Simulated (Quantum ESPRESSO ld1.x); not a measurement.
All-electron atom: Th II in [Rn] 5f0.5 6d0.5 7s2 (fractional occupations, a model configuration).

Method: scalar-relativistic Kohn-Sham, LDA (Slater exchange, Perdew-Wang correlation), spin-polarised, spherical densities, point nucleus; open shells are filled with parallel spins first; computed with ld1.x of Quantum ESPRESSO 7.5.

Energy parts (eV):
| part | energy |
|---|---|
| total | -719307.1 |
| kinetic | 839214.3 |
| electron-nucleus | -1814745.8 |
| Hartree | 268199.5 |
| exchange-correlation | -11975.1 |

Orbitals (lengths in bohr, moments of r in powers of bohr; r(90%) holds 90 % of the orbital's charge):
orbital  occ.  eigenvalue (eV)  r(90%)       <r^4>   <1/r>
1s down     1          -109987  0.0260   2.197e-07   118.2
1s up       1          -109987  0.0260   2.197e-07   118.2
2s up       1         -20400.7  0.0924  0.00003043   27.83
2s down     1         -20400.7  0.0924  0.00003043   27.83
2p up       3         -17071.4  0.0897  0.00002717   23.48
2p down     3         -17071.4  0.0897  0.00002717   23.48
3s up       1         -5116.51   0.224    0.001077   10.27
3s down     1         -5116.47   0.224    0.001077   10.27
3p up       3         -4187.54   0.234    0.001266   9.041
3p down     3         -4187.50   0.234    0.001266   9.041
3d up       5         -3355.33   0.220   0.0009749   8.412
3d down     5         -3355.29   0.220   0.0009749   8.412
4s up       1         -1289.39   0.475     0.02210   4.474
4s down     1         -1289.35   0.475     0.02210   4.473
4p up       3         -985.757   0.515     0.03048   3.952
4p down     3         -985.726   0.515     0.03048   3.952
4d up       5         -671.516   0.549     0.03871   3.569
4d down     5         -671.482   0.549     0.03871   3.569
4f up       7         -334.816   0.576     0.04690   3.221
4f down     7         -334.770   0.576     0.04688   3.221
5s up       1         -288.554   0.985      0.4144   1.999
5s down     1         -288.406   0.984      0.4140   2.000
5p up       3         -195.810    1.12      0.6868   1.726
5p down     3         -195.620    1.12      0.6859   1.726
5d up       5         -96.3922    1.36       1.475   1.418
5d down     5         -96.1488    1.36       1.472   1.419
6s up       1         -52.3328    2.18       9.941  0.8553
6s down     1         -51.9694    2.18       9.923  0.8558
6p up       3         -29.8542    2.70       23.31  0.6870
6p down     3         -29.4686    2.70       23.35  0.6872
7s up       1         -10.1375    5.33       348.0  0.3369
5f up     0.5         -10.0048    2.62       23.02  0.8346
7s down     1          -9.8993    5.38       361.8  0.3334
5f down     0          -9.6595    2.63       23.37  0.8355
6d up     0.5          -9.3280    4.38       156.2  0.4368
6d down     0          -8.9945    4.44       164.3  0.4333

The highest occupied level is 6d up at -9.328 eV. The configuration is held as typed, so some empty levels lie below it. The density falls to 0.001 e/bohr^3 at r = 5.08 bohr. Summed over all electrons, <r^2> = 87.47 bohr^2, which gives a Langevin (diamagnetic) susceptibility term of -69.3 x 10^-6 cm^3/mol. Spin moment in Bohr magnetons: 1.

Timing: the calculation behind this needed 2.4 s of wall time on one thread (processor not recorded).
